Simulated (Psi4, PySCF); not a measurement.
Psi4 was given this input:
```
memory 2 GB

molecule mol {
0 1
Al    1.266300   -0.061900   -0.022200
Al   -1.271500    0.060800    0.027000
H    -0.057300    1.227500    0.023900
O     2.015800   -0.002900    1.430800
H     2.377700    0.039300    2.300900
O     1.953600    0.017400   -1.505100
H     2.259000    0.035900   -2.398000
H     0.053000   -1.223800   -0.006600
O    -1.977700   -0.035400    1.499800
H    -2.267600   -0.076500    2.397300
O    -2.010000    0.016000   -1.432300
H    -2.341300    0.003600   -2.315500
}

set {
  basis sto-3g
  reference rhf
  freeze_core true
  mp2_type conv
  scf_type pk
  puream true
  d_convergence 1e-8
}

energy('mp2')
print_variables()
```

Question: Convert this to an input for PySCF.

Answer: This is not unique; one that fits is 
```python
from pyscf import gto, scf, mp

mol = gto.M(
    atom='''
Al    1.266300   -0.061900   -0.022200
Al   -1.271500    0.060800    0.027000
H    -0.057300    1.227500    0.023900
O     2.015800   -0.002900    1.430800
H     2.377700    0.039300    2.300900
O     1.953600    0.017400   -1.505100
H     2.259000    0.035900   -2.398000
H     0.053000   -1.223800   -0.006600
O    -1.977700   -0.035400    1.499800
H    -2.267600   -0.076500    2.397300
O    -2.010000    0.016000   -1.432300
H    -2.341300    0.003600   -2.315500
''',
    basis='sto-3g',
    charge=0,
    spin=0,
    verbose=4,
)

mf = scf.RHF(mol)
mf.kernel()

pt = mp.MP2(mf, frozen=14)
pt.kernel()
print('E(MP2) = %.10f' % pt.e_tot)
```

Both were run: Psi4 gave -777.052585 Eh and PySCF -777.052585 Eh, 0.000 mEh apart.
